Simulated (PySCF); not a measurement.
## Core-level binding energies of Cu(hfac)(CO)

Species: Cu(hfac)(CO), C6HCuF6O3 (singlet state).
Geometry (PBE0-D3(BJ)/def2-SVP, Å), atoms numbered from 1 in this order:
```
atom  x, y, z in Å
Cu1   -1.136   -2.027    0.257
O2     0.745   -1.575   -0.037
C3     1.165   -0.401   -0.171
C4     2.690   -0.315   -0.332
F5     3.106   -1.174   -1.254
F6     3.280   -0.625    0.822
F7     3.098    0.903   -0.687
C8     0.432    0.789   -0.156
C9    -0.955    0.815    0.058
C10   -1.610    2.208    0.110
F11   -2.921    2.119    0.239
F12   -1.340    2.895   -1.001
F13   -1.130    2.902    1.144
O14   -1.730   -0.150    0.231
H15    0.957    1.731   -0.298
C16   -2.051   -3.568    0.492
O17   -2.630   -4.528    0.645
```

Computed with PySCF 2.14.0, delta-SCF UKS SCAN, pcX-2 on the ionised atom (unc-x2c-TZVPall on a metal), pcseg-1 elsewhere, spin-free X2C. These are vertical core ionisation energies against the vacuum level, from separate self-consistent calculations with and without the core hole.

**Question.** Give the core binding energies atom by atom.

**Answer.** 
| atom(s) | bonded to | level | binding energy (eV) | 2p1/2 (eV) | above the level's lowest (eV) | count |
| --- | --- | --- | --- | --- | --- | --- |
| C8 | 2 C and H | C 1s | 290.84 | – | 0.00 | 1 |
| C3/C9 | O and 2 C | C 1s | 293.47 | – | +2.63 | 2 |
| C4/C10 | 3 F and C | C 1s | 298.30 | – | +7.46 | 2 |
| O2/O14 | C and Cu | O 1s | 538.35 | – | 0.00 | 2 |
| F5 (×6) | C | F 1s | 694.10 | – | 0.00 | 6 |
| Cu1 | 2 O and C | Cu 2p3/2 | 939.69 | 960.35 | 0.00 | 1 |

Lowest listed C 1s: C8, bonded to 2 C and H. Highest, 7.46 eV above it: C4/C10, bonded to 3 F and C. The widest gap between neighbouring values is 4.83 eV, between 293.47 and 298.30 eV.

**Question.** What is the longest wavelength that can ionise O 1s of O2 (atom 2)/O14 vertically?

**Answer.** λ = hc/E = 12398.42 eV Å / 538.35 eV = 23.030 Å.

**Question.** Which effective nuclear charge Zeff reproduces each element's mean 1s value in the hydrogen-like formula E = 13.606 eV × Zeff²?

**Answer.** C (Z = 6): mean 294.9 eV, Zeff = 4.66, Z − Zeff = 1.34; O (Z = 8): mean 538.4 eV, Zeff = 6.29, Z − Zeff = 1.71; F (Z = 9): mean 694.1 eV, Zeff = 7.14, Z − Zeff = 1.86. Means run over the listed sites, weighted by atom count.

One atom of each set of topologically equivalent atoms was ionised and stands for the set; in this conformer not all members are related by symmetry, and their own values weren't computed. The list is incomplete; no value stands for C 1s of C16 or O 1s of O17 (hole states with ⟨S²⟩ of 1 or more are left out). The unrestricted hole states depart most from a pure doublet (⟨S²⟩ = 0.75; over 0.85 named) for C 1s of C3/C9 (0.89), which makes this value less certain. For 2p shells one spin-free hole was relaxed; a mean-field spin–orbit operator and the ground-state splitting of the three 2p orbitals were then diagonalised within the shell. The shell's mean is (2 × 2p3/2 + 2p1/2)/3, and the degeneracies 2j + 1 give areas of 2:1. 2p1/2 minus 2p3/2 (ligand field included): Cu 20.66 eV. Satellites of the metal's 2p lines aren't described. Isolated species at its PBE0-D3(BJ)/def2-SVP geometry, gas phase. Metal 2p energies of this one-determinant scheme are less reliable than its 1s energies.

Timing: the PySCF run behind this (17 atoms in its input) needed 2.2 min of wall time on 2 threads of Intel Xeon Platinum 8488C, with a peak memory of 1.6 GiB. The host was shared with other jobs, which can slow a run.
